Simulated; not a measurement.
Reactions of `F[CH](F)[GeH2][SiH3]`.

Isolated molecules relaxed with PBE0-D4/def2-TZVP; ΔE leaves out vibrations. CCSD(T)/CBS is the MP2 limit (def2-TZVPP, def2-QZVPP) plus CCSD(T) − MP2 in def2-TZVPP, frozen cores. This one scheme is used for every species, atoms too. DFT in def2-TZVPP. No spin–orbit coupling; open shells (•) take unrestricted orbitals. Spin–orbit coupling would lower the free atoms: a little for C, F, Si; clearly for Ge. Bonds to Ga, Ge are less sure, by a few kJ/mol each and by 10 to 20 or more in all where they break to atoms, as the def2 sets lack core-valence functions. Scalar relativity is left out up to krypton. One conformer a species, not always the lowest.

| reaction | PBE0-D4 (kJ/mol) | B2PLYP (kJ/mol) | ωB97M-V (kJ/mol) | HF/CBS(def2) (kJ/mol) | CCSD(T)/CBS(def2) (kJ/mol) |
| --- | --- | --- | --- | --- | --- |
| `F[CH](F)[GeH2][SiH3]` → C• + 2 F• + Ge• + 6 H• + Si• | 3432 | 3404 | 3451 | 2490 | 3464 |
| `F[CH](F)[GeH2][SiH3]` + `N=C(O)F` → `O/C(F)=N/[SiH3]` + `F[CH](F)[GeH3]` | -20 | -33 | -31 | -48 | -28 |
| `F[CH](F)[GeH2][SiH3]` + `O[SiH3]` → `[SiH3][O][GeH2][SiH3]` + `FCF` | -65 | -74 | -66 | -99 | -70 |
| `F[CH](F)[GeH2][SiH3]` + `[GaH2][CH]1CO1` → `[SiH3][GeH2][GaH2]` + `FC(F)C1CO1` | -95 | -87 | -88 | -102 | -87 |
| `F[CH](F)[GeH2][SiH3]` → `F[C]F` + `[SiH3][GeH3]` | 250 | 229 | 227 | 191 | 234 |
| `F[CH](F)[GeH2][SiH3]` + `CC(F)CF` → `C[C@H](F)[C@H](F)C(F)F` + `[SiH3][GeH3]` | -15 | -12 | -18 | -22 | -16 |
| `F[CH](F)[GeH2][SiH3]` + `OB(F)[SiH2][SiH3]` → `O[B](F)[GeH2][SiH3]` + `FC(F)[SiH2][SiH3]` | -12 | -13 | -15 | -13 | -16 |
| `F[CH](F)[GeH2][SiH3]` + CH₃SH → `C[S][GeH2][SiH3]` + `FCF` | -86 | -82 | -79 | -89 | -84 |
| `F[CH](F)[GeH2][SiH3]` + CH₃NH₂ → `[CH3][GeH2][CH](F)F` + `N[SiH3]` | -84 | -99 | -99 | -105 | -99 |
| `F[CH](F)[GeH2][SiH3]` + `C=[CH][Al]([CH3])[CH3]` → `C=[CH][Al]([CH3])[SiH3]` + `[CH3][GeH2][CH](F)F` | 20 | 24 | 27 | 20 | 22 |

Largest T1 diagnostic: 0.017, for `F[C]F`.

Wall-clock times of runs on species here (3 to 14 atoms): PBE0-D4/def2-TZVPP single point (24 runs), 0.35 to 14 s each on 2 to 4 threads, plus one NVIDIA H100 GPU for one of the runs; PBE0-D4/def2-TZVP vibrational analysis (16 runs), 4.8 s to 5.8 min each on 2 to 4 threads, plus one NVIDIA H100 GPU for 2 of the runs. They ran on various AMD EPYC, Arm Neoverse and Intel Xeon processors (where recorded). Some hosts and some GPUs were shared, and the program was a development build.
